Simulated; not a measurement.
Reaction (ligand exchange at a B–O bond): `BOCF` + `C=CCN[SiH3]` → `BN([SiH3])CC=C` + `OCF`

Computed with an electronic-structure code on PBE0-D4/def2-TZVP structures; ΔE is electronic, products minus reactants. CCSD(T)/CBS is the MP2 limit (def2-TZVPP, def2-QZVPP) plus CCSD(T) − MP2 in def2-TZVPP, frozen cores. Functionals use def2-TZVPP. B3LYP here is the variant with VWN-RPA as its local correlation; programs differ in this. HSE06 is defined as in plane-wave codes. One conformer a species, not always the lowest.

| level | ΔE (kJ/mol) | difference from CCSD(T)/CBS |
| --- | --- | --- |
| LDA (SPW92) | -16.6 | -3.8 |
| PBE-D4 | -15.1 | -2.3 |
| revPBE-D4 | -17.1 | -4.3 |
| BLYP-D4 | -11.3 | 1.5 |
| r2SCAN-D4 | -10.8 | 2.0 |
| B97M-V | -6.8 | 6.0 |
| B3LYP-D4 | -9.6 | 3.2 |
| r2SCANh-D4 | -10.6 | 2.2 |
| r2SCAN0-D4 | -10.3 | 2.5 |
| HSE06-D4 | -13.3 | -0.5 |
| BHLYP-D4 | -6.5 | 6.3 |
| CAM-B3LYP-D4 | -6.4 | 6.4 |
| ωB97X-V | -8.5 | 4.3 |
| ωB97M-V | -10.9 | 1.9 |
| PBE-QIDH | -11.3 | 1.5 |
| PBE | -9.9 | 2.9 |
| revPBE | -6.3 | 6.5 |
| BLYP | -1.0 | 11.8 |
| r2SCAN | -9.3 | 3.5 |
| PBE0 | -8.8 | 4.0 |
| B3LYP | -1.3 | 11.5 |
| r2SCANh | -9.0 | 3.8 |
| r2SCAN0 | -8.5 | 4.3 |
| HSE06 | -8.8 | 4.0 |
| BHLYP | 0.7 | 13.5 |
| CAM-B3LYP | -1.5 | 11.3 |
| LC-ωPBE | -6.9 | 5.9 |
| HF/def2-SVP | 6.5 | 19.3 |
| MP2/def2-SVP | -12.6 | 0.2 |
| CCSD/def2-SVP | -8.6 | 4.2 |
| CCSD(T)/def2-SVP | -11.1 | 1.7 |
| HF/def2-TZVPP | 9.0 | 21.8 |
| SCS-MP2/def2-TZVPP | -10.8 | 2.0 |
| CCSD/def2-TZVPP | -9.5 | 3.3 |
| CCSD(T)/def2-TZVPP | -12.8 | 0.0 |
| MP2/def2-QZVPP | -15.2 | -2.4 |
| SCS-MP2/def2-QZVPP | -10.5 | 2.3 |
| HF/CBS(def2) | 9.9 | 22.7 |
| MP2/CBS(def2) | -15.4 | -2.6 |
| CCSD/CBS(def2) | -9.5 | 3.3 |
| CCSD(T)/CBS | -12.8 | 0 |

Largest T1 diagnostic among the species: 0.013.

The D4 term adds −8.3 kJ/mol with B3LYP and −4.7 kJ/mol with PBE0; it sums over pairs of atoms, weighted by their polarisabilities, and B3LYP, whose exchange is more repulsive, gets the larger term. In def2-TZVPP, CCSD(T) changes the Hartree–Fock value by −21.8 kJ/mol (the triples alone add −3.3 kJ/mol) and MP2 changes it by −24.5 kJ/mol. Leaving LDA and LC-ωPBE aside and taking each functional with its dispersion term where it has one, the values, not all of them listed here, spread over 11.2 kJ/mol, from revPBE-D4 to B2PLYP. LDA lies −6.7 kJ/mol from PBE without D4.

CCSD(T)/CBS has its own doubt, a few kJ/mol and more with outer-core shells, so smaller differences from it don't rank the levels.

Wall-clock times of runs on species here (6 to 16 atoms): HSE06-D4/def2-TZVPP single point, 1 s on 2 threads; PBE-D4/def2-TZVPP single point (4 runs), 0.85 to 3.4 s each on 2 to 4 threads; B3LYP-D4/def2-TZVPP single point (4 runs), 1.1 to 7.5 s each on 2 to 4 threads; r2SCAN-D4/def2-TZVPP single point (4 runs), 1.6 to 6.5 s each on 2 to 4 threads; wB97M-V/def2-TZVPP single point (4 runs), 3.1 to 16 s each on 2 to 4 threads; CCSD(T)/def2-TZVPP single point (4 runs), 7.5 s to 6.2 min each on 2 to 4 threads. They ran on AMD EPYC 9R45 or Arm Neoverse V1 (where recorded). Some hosts were shared, and the program was a development build.
